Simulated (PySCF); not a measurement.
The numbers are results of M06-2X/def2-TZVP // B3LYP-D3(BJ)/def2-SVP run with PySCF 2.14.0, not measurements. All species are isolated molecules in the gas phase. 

Reference species (SMILES): `Cc1c([SiH3])ccc2ccsc12` (neutral, multiplicity 1).

```json
{
 "LUMO": "-0.42 eV",
 "HOMO–LUMO gap": "6.89 eV"
}
```

Changed species: `s1ccc2c1cc(C)c([SiH3])c2`.

Question: What does the change do to the LUMO and HOMO–LUMO gap?

Answer: the LUMO increases by 0.30 eV, to -0.12 eV; the HOMO–LUMO gap goes up by 0.34 eV, to 7.23 eV.
